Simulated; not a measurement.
`C=C[SiH](O)O[SiH2]O` + `CO[SiH2]N` → `CO[SiH2]N[SiH2]O` + `C=C[SiH](O)O`  (ligand exchange at the Si–O bond)

Computed with an electronic-structure code on PBE0-D4/def2-TZVP structures; ΔE is electronic, products minus reactants. CCSD(T)/CBS adds triple-zeta CCSD(T) − MP2 to the extrapolated MP2 energy (def2 sets, frozen cores). This one scheme is used for every species. Functionals use def2-TZVPP. B3LYP here is the variant with VWN-RPA as its local correlation; programs differ in this. Each species was taken in one conformer, which may not be the lowest.

| level | ΔE (kJ/mol) | difference from CCSD(T)/CBS |
| --- | --- | --- |
| r2SCAN-D4 | 54.8 | -0.6 |
| B3LYP-D4 | 57.8 | 2.4 |
| ωB97M-V | 55.1 | -0.3 |
| r2SCAN | 55.0 | -0.4 |
| B3LYP | 60.1 | 4.7 |
| MP2/def2-TZVPP | 54.0 | -1.4 |
| CCSD(T)/def2-TZVPP | 54.4 | -1.0 |
| HF/def2-QZVPP | 71.0 | 15.6 |
| SCS-MP2/def2-QZVPP | 57.9 | 2.5 |
| HF/CBS(def2) | 71.2 | 15.8 |
| CCSD(T)/CBS | 55.4 | 0 |

Largest T1 diagnostic among the species: 0.012.

In def2-TZVPP, CCSD(T) changes the Hartree–Fock value by −15.1 kJ/mol (the triples alone add −2.4 kJ/mol) and MP2 changes it by −15.5 kJ/mol.

CCSD(T)/CBS has its own doubt, a few kJ/mol and more with outer-core shells, so smaller differences from it don't rank the levels.

Wall times of runs on species here (11 to 15 atoms): PBE0-D4/def2-TZVPP single point (4 runs), 2.5 to 6.5 s each on 2 to 4 threads, plus one NVIDIA H100 GPU for 2 of the runs; PBE0-D4/def2-TZVP vibrational analysis, 2.1 min on 4 threads. They ran on AMD EPYC 7R13 or Arm Neoverse V2. The hosts and some GPUs were shared, so the times are rough. The program was a development build.
